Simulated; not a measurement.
Species: Es12+. Configuration: [Hg] 5f5 6p2. All-electron calculation, scalar-relativistic Kohn-Sham, PBE, spin-polarised, spherical densities, finite nucleus; open shells are filled with parallel spins first (spin-orbit coupling, left out, can overturn this in heavy ions); Fermi nuclear charge, rms radius 5.85 fm (estimated from 0.836 A^(1/3) + 0.57 fm). Program: a radial shooting solver on a logarithmic mesh with Libxc functionals.

Normalised radial functions P(r) = r R(r), r in bohr:

r,5p down,5d down,5f up
0.0008982,0.0065,0.0000,0.0000
0.001198,0.0102,0.0001,0.0000
0.001585,0.0158,0.0001,0.0000
0.002114,0.0247,0.0003,0.0000
0.00282,0.0384,0.0006,0.0000
0.003731,0.0585,0.0013,0.0000
0.004976,0.0892,0.0028,0.0000
0.006637,0.1335,0.0058,0.0001
0.008781,0.1927,0.0118,0.0002
0.01171,0.2704,0.0240,0.0005
0.0155,0.3557,0.0467,0.0012
0.02067,0.4328,0.0893,0.0033
0.02757,0.4573,0.1620,0.0087
0.03648,0.3739,0.2696,0.0213
0.04865,0.1292,0.4110,0.0502
0.06489,-0.2492,0.5385,0.1097
0.08585,-0.5739,0.5536,0.2134
0.1145,-0.5625,0.3340,0.3731
0.1515,-0.0479,-0.1350,0.5468
0.2021,0.6809,-0.6548,0.6441
0.2695,0.8406,-0.7577,0.5143
0.3566,0.0535,-0.1862,0.0947
0.4756,-1.0889,0.7711,-0.5261
0.6293,-1.5123,1.3523,-1.0297
0.8394,-1.0543,1.2022,-1.1683
1.119,-0.4099,0.6407,-0.9071
1.481,-0.0896,0.2101,-0.4905
1.976,-0.0088,0.0358,-0.1629
2.635,-0.0003,0.0027,-0.0291
3.486,0.0000,0.0001,-0.0024

5p down: eigenvalue -479.99 eV, 3 radial nodes at r = 0.0541, 0.154, 0.361 bohr, <r> = 0.646 bohr, 90 % of the charge inside 0.914 bohr. 5d down: eigenvalue -335.73 eV, 2 radial nodes at r = 0.141, 0.378 bohr, <r> = 0.733 bohr, 90 % of the charge inside 1.05 bohr. 5f up: eigenvalue -203.47 eV, 1 radial node at r = 0.374 bohr, <r> = 0.902 bohr, 90 % of the charge inside 1.34 bohr.

The calculation behind this took 0.33 s of wall time on one thread (processor not recorded).
